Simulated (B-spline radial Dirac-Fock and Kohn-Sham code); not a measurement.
M3 emission of Bk

System: the free berkelium atom, configuration [Rn] 5f7 6d2 7s2 (not the ground configuration).

Level of theory: independent-particle rates on relativistic LDA orbitals of the hole state (multipoles up to L = 3, Coulomb Auger matrix elements, transition energies from Dirac-Fock); a radial finite-basis atomic code.

```csv
line,multipole,energy (eV),width (meV),share (%)
M3-M4,E1,630.0,0.180,0.0927
M3-M5,E1,855.6,4.36,2.25
M3-N1,E1,3230.0,30.2,15.6
M3-N2,E2,3416.8,0.110,0.0566
M3-N3,E2,3730.7,0.0933,0.0481
M3-N4,E1,4025.7,14.1,7.25
M3-N5,E1,4082.3,104,53.7
M3-N6,E2,4472.5,0.286,0.148
M3-N7,E2,4487.4,1.70,0.879
M3-O1,E1,4580.4,7.98,4.12
M3-O4,E1,4851.9,3.29,1.70
M3-O5,E1,4863.7,25.0,12.9
M3-P1,E1,4931.9,1.69,0.874
M3-O7,E2,4987.3,0.0784,0.0404
M3-Q1,E1,4995.5,0.226,0.117
M3-P4,E1,4996.1,0.0593,0.0306
M3-P5,E1,4996.6,0.427,0.220
```

The listed lines hold 100.0 % of the radiative rate. The radiative width is 0.194 eV in the length form and 0.193 eV in the velocity form; the two differ because the transition energies are not eigenvalue differences of the potential that gave the orbitals.

Values without a named source are computed, but for edge energies of neutral atoms, which are taken from tables.
